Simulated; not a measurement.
Species: Am64+. Configuration: [Ar] 3d10 4s2 7p1 (not the ground configuration). Calculated with a radial shooting solver on a logarithmic mesh with Libxc functionals: scalar-relativistic Kohn-Sham, LDA (Slater exchange, Perdew-Wang correlation), spin-polarised, spherical densities, finite nucleus; open shells are filled with parallel spins first (spin-orbit coupling, left out, can overturn this in heavy ions); Fermi nuclear charge, rms radius 5.9048 fm.

Unscreened Slater integrals over Kohn-Sham orbitals (eV). They are taken over the spin-up orbitals.

integral     value
F0(7p,7p)   24.565
F2(7p,7p)   12.893
F0(7p,4s)   33.450
G1(7p,4s)   1.3139
F0(7p,3d)   36.140
F2(7p,3d)   4.3515
G1(7p,3d)   1.0528
G3(7p,3d)   1.2161
F0(7p,3p)   35.884
F2(7p,3p)   4.6079
G0(7p,3p)  0.88221
G2(7p,3p)   1.2208
F0(4s,4s)   89.543
F0(4s,3d)   111.45
G2(4s,3d)   11.274
F0(4s,3p)   109.48
G1(4s,3p)   11.625
F0(3d,3d)   191.14
F2(3d,3d)   98.209
F4(3d,3d)   63.386
F0(3d,3p)   178.94
F2(3d,3p)   85.990
G1(3d,3p)   93.274
G3(3d,3p)   61.975
F0(3p,3p)   172.05
F2(3p,3p)   85.659

Derived for the open shells (J is the average intra-shell exchange parameter used in DFT+U). 7p: J = F2/5 = 2.579 eV.

The run behind this took 0.18 s of wall time on one thread (processor not recorded).
